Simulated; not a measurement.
All-electron atom: Md15+ in [Hg] 5f6.

Method: Dirac Kohn-Sham, PBE, spin-unpolarised, spherical densities, finite nucleus; open shells fill j = l - 1/2 first; Fermi nuclear charge, rms radius 5.89 fm (estimated from 0.836 A^(1/3) + 0.57 fm); computed with a radial shooting solver on a logarithmic mesh with Libxc functionals.

Energy parts (hartree):
total: -35743.8048
kinetic: 46356.5229
electron-nucleus: -93747.1600
Hartree: 12207.0954
exchange-correlation: -560.2631

Orbitals (lengths in bohr, moments of r in powers of bohr; <r^-3> diverges for s and p1/2):
[
 {"orbital": "1s1/2", "occ.": "2", "eigenvalue (hartree)": "-5367.629", "<r^2>": "0.0001990", "<r^-3>": "-", "<r>": "0.01181", "small-component weight": "1.59e-01"},
 {"orbital": "2s1/2", "occ.": "2", "eigenvalue (hartree)": "-1048.678", "<r^2>": "0.002882", "<r^-3>": "-", "<r>": "0.04866", "small-component weight": "3.82e-02"},
 {"orbital": "2p1/2", "occ.": "2", "eigenvalue (hartree)": "-1016.594", "<r^2>": "0.001934", "<r^-3>": "-", "<r>": "0.03877", "small-component weight": "3.85e-02"},
 {"orbital": "2p3/2", "occ.": "4", "eigenvalue (hartree)": "-790.2793", "<r^2>": "0.003089", "<r^-3>": "49880", "<r>": "0.05031", "small-component weight": "3.11e-02"},
 {"orbital": "3s1/2", "occ.": "2", "eigenvalue (hartree)": "-280.3249", "<r^2>": "0.01874", "<r^-3>": "-", "<r>": "0.1274", "small-component weight": "1.33e-02"},
 {"orbital": "3p1/2", "occ.": "2", "eigenvalue (hartree)": "-265.2496", "<r^2>": "0.01663", "<r^-3>": "-", "<r>": "0.1188", "small-component weight": "1.33e-02"},
 {"orbital": "3p3/2", "occ.": "4", "eigenvalue (hartree)": "-211.8388", "<r^2>": "0.02264", "<r^-3>": "12900", "<r>": "0.1394", "small-component weight": "1.11e-02"},
 {"orbital": "3d3/2", "occ.": "4", "eigenvalue (hartree)": "-188.1114", "<r^2>": "0.01678", "<r^-3>": "2318", "<r>": "0.1195", "small-component weight": "1.10e-02"},
 {"orbital": "3d5/2", "occ.": "6", "eigenvalue (hartree)": "-177.9307", "<r^2>": "0.01835", "<r^-3>": "1679", "<r>": "0.1254", "small-component weight": "1.05e-02"},
 {"orbital": "4s1/2", "occ.": "2", "eigenvalue (hartree)": "-82.92173", "<r^2>": "0.08518", "<r^-3>": "-", "<r>": "0.2744", "small-component weight": "5.01e-03"},
 {"orbital": "4p1/2", "occ.": "2", "eigenvalue (hartree)": "-75.85131", "<r^2>": "0.08381", "<r^-3>": "-", "<r>": "0.2710", "small-component weight": "4.91e-03"},
 {"orbital": "4p3/2", "occ.": "4", "eigenvalue (hartree)": "-61.26004", "<r^2>": "0.1092", "<r^-3>": "3593", "<r>": "0.3100", "small-component weight": "4.08e-03"},
 {"orbital": "4d3/2", "occ.": "4", "eigenvalue (hartree)": "-50.10650", "<r^2>": "0.1059", "<r^-3>": "618.7", "<r>": "0.3033", "small-component weight": "3.86e-03"},
 {"orbital": "4d5/2", "occ.": "6", "eigenvalue (hartree)": "-47.52804", "<r^2>": "0.1136", "<r^-3>": "434.4", "<r>": "0.3143", "small-component weight": "3.67e-03"},
 {"orbital": "4f5/2", "occ.": "6", "eigenvalue (hartree)": "-32.84455", "<r^2>": "0.1019", "<r^-3>": "113.4", "<r>": "0.2963", "small-component weight": "3.33e-03"},
 {"orbital": "4f7/2", "occ.": "8", "eigenvalue (hartree)": "-32.12221", "<r^2>": "0.1053", "<r^-3>": "104.7", "<r>": "0.3015", "small-component weight": "3.25e-03"},
 {"orbital": "5s1/2", "occ.": "2", "eigenvalue (hartree)": "-27.13876", "<r^2>": "0.3417", "<r^-3>": "-", "<r>": "0.5529", "small-component weight": "1.78e-03"},
 {"orbital": "5p1/2", "occ.": "2", "eigenvalue (hartree)": "-24.17041", "<r^2>": "0.3611", "<r^-3>": "-", "<r>": "0.5672", "small-component weight": "1.68e-03"},
 {"orbital": "5p3/2", "occ.": "4", "eigenvalue (hartree)": "-20.25968", "<r^2>": "0.4636", "<r^-3>": "965.8", "<r>": "0.6433", "small-component weight": "1.38e-03"},
 {"orbital": "5d3/2", "occ.": "4", "eigenvalue (hartree)": "-15.84667", "<r^2>": "0.5366", "<r^-3>": "148.0", "<r>": "0.6894", "small-component weight": "1.18e-03"},
 {"orbital": "5d5/2", "occ.": "6", "eigenvalue (hartree)": "-15.23956", "<r^2>": "0.5722", "<r^-3>": "103.0", "<r>": "0.7122", "small-component weight": "1.12e-03"},
 {"orbital": "5f5/2", "occ.": "6", "eigenvalue (hartree)": "-10.09823", "<r^2>": "0.7879", "<r^-3>": "19.95", "<r>": "0.8301", "small-component weight": "8.02e-04"},
 {"orbital": "5f7/2", "occ.": "0", "eigenvalue (hartree)": "-9.97427", "<r^2>": "0.8098", "<r^-3>": "18.36", "<r>": "0.8418", "small-component weight": "7.82e-04"},
 {"orbital": "6s1/2", "occ.": "2", "eigenvalue (hartree)": "-11.47994", "<r^2>": "1.268", "<r^-3>": "-", "<r>": "1.070", "small-component weight": "6.14e-04"}
]

The highest occupied level is 5f5/2 at -274.79 eV. For comparison, the ionisation energy in NIST's Atomic Spectra Database is 307 eV (theoretical). In exact Kohn-Sham theory the highest level is minus the ionisation energy, but local and semilocal functionals leave it too shallow, through self-interaction and a potential that decays too fast; potentials with the right tail come closer.

Beside tabulated values, note that spin-unpolarised runs miss the spin-polarisation part of the exchange energy of open shells.

Cost: the calculation behind this needed 0.16 s of wall time on one thread (processor not recorded).
